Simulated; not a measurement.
A geometry relaxed with PBE0-D3(BJ)/def2-TZVP, charge 0, multiplicity 1:

```xyz
5

N     -0.5914    -0.0744     0.0040
Si     0.9457    -0.7041     0.3762
F      1.8473     0.5360    -0.1534
H     -0.7614     0.8256    -0.4226
H     -1.4403    -0.5831     0.1959
```

### Question
Write the SMILES and the bond lengths and angles.

### Answer
`N[Si]F`
Bond lengths (Å): N1–Si2 1.702, N1–H4 1.010, N1–H5 1.008, Si2–F3 1.622. Angles (°): Si2–N1–H4 125.0, Si2–N1–H5 122.1, H4–N1–H5 112.8, N1–Si2–F3 98.5.
